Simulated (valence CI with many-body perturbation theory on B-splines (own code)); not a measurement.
# Cf LXVIII: what the settings do

Calculated by relativistic CI+MBPT: three valence electrons over a frozen Dirac-Fock core [Ar] 3d10, a basis of 6 s, 6 p, 5 d, 3 f, 1 g functions for each j, with the one-electron correlation potential Σ1, the two-electron term Σ2, the three-electron term Σ3, Breit, model QED; selected CI, second order for the rest, scaled by the run's own slope (own B-spline code, finite nucleus).

No measured spectrum was set against this ion. As an estimate, large intervals hold to a few tenths of a per cent, small ones and those within an open d or f shell to about a per cent.

The reference run has the lowest level (4s^2 4p1/2) J=1/2 and an ionisation energy of 5194.12 eV. Its largest variational space holds 2859 state functions.

Levels are named by their leading jj configuration (3d3/2^4 stands for four electrons in 3d with j = 3/2), which in mixed levels can hold well under half, so a name can repeat and another be missing. Letters in brackets count levels of one name in rising energy.

Changed runs:
A. selection threshold (hartree) 2e-08 → 1e-05
B. Breit term on → off; QED terms on → off
C. box radius (bohr) 1.6854 → 1.2; screening of Σ1 on → off
D. logarithmic knot step 0.27 → 0.8 (bad on purpose)

Excitation energies of the reference run in cm⁻¹, and shifts in cm⁻¹:

```tsv
Level	Reference	A	B	C	D
(4s 4p1/2^2) J=1/2	1343300	0	+2851	-50	-1314
(4s^2 4p3/2) J=3/2	3608280	0	+37581	+214	+1065
(4s 4p1/2 4p3/2) J=3/2 [a]	4776740	0	+40723	+164	-229
(4s 4p1/2 4p3/2) J=5/2	4884010	0	+42669	+164	-236
(4s 4p1/2 4p3/2) J=3/2 [b]	5022070	+0.1	+41829	+162	-221
(4s 4p1/2 4p3/2) J=1/2	5043570	+0.1	+40764	+165	-252
(4s^2 4d3/2) J=3/2	5639850	+0.1	+50248	+119	+442
(4s^2 4d5/2) J=5/2	6336870	0	+60807	+200	+479
(4p1/2^2 4p3/2) J=3/2	6356530	0	+44691	+113	-1516
(4s 4p1/2 4d3/2) J=3/2 [a]	6705140	-0.1	+53205	+66	-831
(4s 4p1/2 4d3/2) J=5/2	6807670	-0.1	+55035	+66	-827
(4s 4p1/2 4d3/2) J=1/2	6964280	0	+52916	+67	-824
Ionisation energy (eV)	5194.12	-4e-05	+10.15	+0.09	+0.046
```

Run times: 5 timed runs behind this needed 14 to 21 s of wall time each (median 20 s), on one thread of Intel Xeon Platinum 8488C (Sapphire Rapids). The hosts were shared with other jobs, which can slow a run.
